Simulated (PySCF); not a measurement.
Al(Me)(SH)2 (CH5AlS2), SMILES [SH][Al]([SH])[CH3]. Heavy atoms are numbered as in [Al:1]([CH3:2])([SH:6])[SH:8]. Hydrogens are named by the atom that carries them.

Geometry optimised at B3LYP-D3(BJ)/def2-SVP. The structure was generated by enumeration; whether it is a known compound was not checked. The values are those of a single conformer.

Calculation: B3LYP/def2-TZVP run with PySCF.

Atomic charges (e), one atom of each kind:

```tsv
atom	Löwdin	Mulliken	meta-Löwdin	IAO
Al1	-0.40	0.51	0.72	0.85
C2 (CH3)	-0.50	-0.55	-0.64	-0.80
H on C2	0.14	0.13	0.13	0.16
S6 (SH)	0.18	-0.31	-0.34	-0.36
H on S6	0.06	0.13	0.10	0.10
```
